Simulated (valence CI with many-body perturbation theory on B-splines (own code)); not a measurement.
# Ac⁷³⁺: one-electron terms

Calculated by configuration interaction combined with many-body perturbation theory (CI+MBPT): six valence electrons over a frozen Dirac-Fock core [Ne], a basis of 9 s, 9 p, 8 d, 6 f, 3 g, 1 h functions for each j, with the one-electron correlation potential Σ1 (screened to all orders), the two-electron term Σ2, the three-electron term Σ3, Breit, model QED; selected single and double excitations, second order for the rest, scaled by the run's own slope (own B-spline code, finite nucleus).

The last digits are not significant, and no measured levels were compared; by estimate large intervals hold to a few tenths of a per cent, small ones and those within an open d or f shell to about a per cent. Among the levels kept, up to 1200 cm⁻¹ of a level comes from second order outside the variational space, and about a tenth of that is noise between levels of different J, which matters for small intervals.

These are the spectroscopic orbitals of the CI (the correlating ones are not listed), shaped by the core and the other valence electrons. h is the expectation value of the core's Dirac-Fock operator, without the valence repulsion; Σ1 is computed up to l = 3 at one energy for each symmetry, that of its lowest orbital but kept below the first core excitation, so for empty shells it is not the orbital's own correlation shift; Breit and QED include the response of the core, and the two lowest orbitals of each symmetry also the frequency dependence of Breit exchange, which makes a step in that column.

```tsv
Orbital	h (hartree)	Σ1 (cm⁻¹)	Breit (cm⁻¹)	QED (cm⁻¹)	⟨r⟩ (bohr)
3s1/2	-412.23	-8133	93591	82336	0.1451
4s1/2	-222.77	-2711	35498	32493	0.2723
5s1/2	-138.98	-1239	16710	15783	0.4408
6s1/2	-94.836	-675	9284	8841	0.6495
3p1/2	-404.22	-10812	157445	11122	0.1355
4p1/2	-219.46	-3565	60055	4397	0.2645
5p1/2	-137.32	-1636	28328	2154	0.4345
6p1/2	-93.892	-893	15793	1213	0.6447
3p3/2	-370.32	-8139	75846	15189	0.1499
4p3/2	-205.59	-2876	29794	6154	0.2838
5p3/2	-130.37	-1360	16672	3062	0.4588
6p3/2	-89.931	-755	9426	1743	0.6739
3d3/2	-361.53	-10662	67973	-1439	0.1274
4d3/2	-202.19	-3051	24834	-328	0.2639
5d3/2	-128.7	-1369	11851	-116	0.4407
3d5/2	-354.1	-8623	32234	2198	0.1316
4d5/2	-198.99	-2449	11516	1119	0.2691
5d5/2	-127.06	-1101	5713	607	0.4472
4f5/2	-197.21	-2414	2425	-440	0.2339
5f5/2	-126.16	-1183	1663	-225	0.4135
4f7/2	-195.82	-2203	811	272	0.2366
5f7/2	-125.44	-1071	549	138	0.4166
5g7/2	-125.21		52.4	-115	0.3665
5g9/2	-124.79		13.4	88.3	0.3683
```

Among the shells of the start configuration 3s2 3p4, Σ1 is largest in size for 3p1/2, where it is 0.012 % of h.

Lowest root of each symmetry, sizes in configuration state functions:

```tsv
J	Parity	Roots	Reference	Variational	Second order	Change by selected CI (cm⁻¹)	Change by second order (cm⁻¹)
0	even	4	18	42990	378079	-43161	-8
1	even	4	32	59997	606183	-69706	-216
2	even	7	47	59997	1735241	-33772	-234
3	even	3	35	54873	995994	-64459	-525
4	even	4	26	59997	1997001	-69557	-497
0	odd	4	31	48501	267996	-42235	-11
1	odd	9	81	58393	1004135	-41763	-365
2	odd	10	102	54826	1477607	-40908	-950
3	odd	8	95	54620	1697426	-42579	-798
4	odd	5	68	55131	1317748	-41559	-609
5	odd	2	38	50620	872437	-36724	-547
```

Cost: the calculation behind this took 7.6 min of wall time on one thread of Intel Xeon at 2.3 GHz. The host was shared with other jobs.
